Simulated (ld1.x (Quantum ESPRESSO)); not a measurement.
**Logarithmic derivatives: thulium (Tm), ultrasoft**

ld1.x (Quantum ESPRESSO) 7.5 input, shortened:

```
&input
   title='Tm', zed=69., rel=1, dft='PZ', iswitch=3,
   config='[Xe] 4f13 5d0 6s2 6p0'
 /
 &inputp
   pseudotype=3, tm=.true., lloc=-1, rcloc=2.40,
   nlcc=.false.,
   which_augfun='PSQ', rmatch_augfun_nc=.true.
 /
8
5S  1  0   2.00   0.00  1.95  2.40  0.0
6S  2  0   2.00   0.00  1.95  2.40  0.0
5P  2  1   6.00   0.00  2.05  2.65  0.0
6P  3  1   0.00   0.00  2.05  2.65  0.0
5D  3  2   0.00   0.00  2.15  2.75  0.0
5D  3  2   0.00   0.30  2.15  2.75  0.0
4F  4  3  13.00   0.00  1.10  1.15  0.0
4F  4  3   0.00   1.60  1.10  1.15  0.0
 &test
   configts(1)='4f13 5s2 5p6 5d0 6s2 6p0'
 /
```

The phase is arctan(r·u′/u) with u = r·R(r), unwrapped; energies in Ry, scanned from -6 to 5 Ry. A pole is an energy at which the radial function vanishes at the test radius. The pseudo phase is shifted by a multiple of π to meet the all-electron one at the reference energy, and phase errors are pseudo minus all-electron; the curves can meet again beyond the range given. Levels narrower than the energy grid can be missing from the lists of poles.

**Question.** For each channel, where are the poles, and over which energies does the pseudopotential scatter like the atom?

**Answer.**

```tsv
channel	radius (bohr)	reference energy (Ry)	poles, all-electron	poles, pseudo	unbroken range about the reference energy with phases within 0.05 rad	phase error 1 Ry above the reference energy (rad)
s	3.00	-0.30	-3.91, 1.94	-3.91, 1.93	-5.7 to 4.7	-0.001
p	3.00	-0.09	-1.89, 3.27	-1.89, 1.40	below 0.4	-0.530
d	3.00	-0.07	0.66	0.66, 3.06	below 2.4	+0.000
f	3.00	-0.24	-0.22, 3.42	-0.22, 3.43	the whole range	+0.000
```

The ghost test of this file was not conclusive. Its overlap operator is not positive definite in a basis up to 400 Ry (lowest eigenvalue s -0.13, p -0.14), so the file is unfit for use: the generalised eigenproblem breaks down once the basis is large enough, and its test numbers describe a broken file.

Phases in the p channel:

```tsv
E (Ry)	all-electron	pseudo
-6.00	1.427	1.421
-5.74	1.423	1.417
-5.48	1.419	1.413
-5.22	1.414	1.408
-4.96	1.409	1.403
-4.70	1.404	1.397
-4.44	1.398	1.391
-4.18	1.391	1.383
-3.92	1.383	1.375
-3.66	1.374	1.365
-3.40	1.362	1.353
-3.14	1.348	1.338
-2.88	1.327	1.317
-2.62	1.294	1.283
-2.36	1.219	1.205
-2.10	0.474	0.435
-1.84	-1.627	-1.631
-1.58	-1.741	-1.747
-1.32	-1.792	-1.799
-1.06	-1.833	-1.839
-0.80	-1.876	-1.881
-0.54	-1.928	-1.932
-0.28	-1.999	-2.001
-0.02	-2.107	-2.107
0.24	-2.288	-2.304
0.50	-2.633	-2.768
0.76	-3.245	-3.722
1.02	-3.854	-4.358
1.28	-4.197	-4.630
1.54	-4.377	-4.793
1.80	-4.483	-4.929
2.06	-4.553	-5.083
2.32	-4.603	-5.302
2.58	-4.641	-5.672
2.84	-4.672	-6.254
3.10	-4.698	-6.816
3.36	-4.721	-7.154
3.62	-4.742	-7.343
3.88	-4.762	-7.457
4.14	-4.782	-7.534
4.40	-4.804	-7.588
4.66	-4.827	-7.629
4.92	-4.854	-7.660
```

The calculation behind this took 1.6 s (wall time) on one thread (processor not recorded).
